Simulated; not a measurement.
Reactions of Cl2H2NNbO, SMILES `[NH2][Nb](=[O])([Cl])[Cl]`.

Program: an electronic-structure code. Geometries: PBE0-D4/def2-TZVP. ΔE: electronic, gas phase. CCSD(T)/CBS is the MP2 limit (def2-TZVPP, def2-QZVPP) plus CCSD(T) − MP2 in def2-TZVPP, frozen cores. This one scheme is used for every species. DFT in def2-TZVPP. Elements past krypton have def2 core potentials. For Nb outer-core shells are correlated without core-valence functions, which leaves a few kJ/mol of doubt a bond. Each species was taken in one conformer, which may not be the lowest.

```
                                                                    reaction  CCSD/CBS(def2) (kcal/mol)  PBE-D4 (kcal/mol)
        `[NH2][Nb](=[O])([Cl])[Cl]` + H₂O → `[O]=[Nb]([OH])([Cl])[Cl]` + NH₃                       -7.6               -9.0
`[NH2][Nb](=[O])([Cl])[Cl]` + `C=CCO` → `[O]=[Nb]([OH])([Cl])[Cl]` + `C=CCN`                       -9.1               -9.1
        `[NH2][Nb](=[O])([Cl])[Cl]` + HCl → `[O]=[Nb]([Cl])([Cl])[Cl]` + NH₃                      -11.3              -12.6
         `[NH2][Nb](=[O])([Cl])[Cl]` + H–F → `[O]=[Nb]([F])([Cl])[Cl]` + NH₃                      -12.2              -15.0
       `[NH2][Nb](=[O])([Cl])[Cl]` + H₂O → `[NH2][Nb](=[O])([OH])[Cl]` + HCl                       10.0                9.6
```

Q: Give the CCSD(T)/CBS values in the same order. (Estimate.)

A: the program gave: -7.5, -9.0, -11.9, -11.8, 10.7 kcal/mol.

Largest T1 diagnostic: 0.022, for `[NH2][Nb](=[O])([OH])[Cl]`.

Wall-clock times of runs on species here (2 to 11 atoms): CCSD(T)/def2-QZVPP single point (4 runs), 0.75 to 10 s each on 2 threads; PBE0-D4/def2-TZVP vibrational analysis (11 runs), 0.8 s to 3.2 min each on 2 to 4 threads. They ran on various AMD EPYC, Arm Neoverse and Intel Xeon processors (where recorded). Some hosts were shared, so the times are rough. The program was a development build.
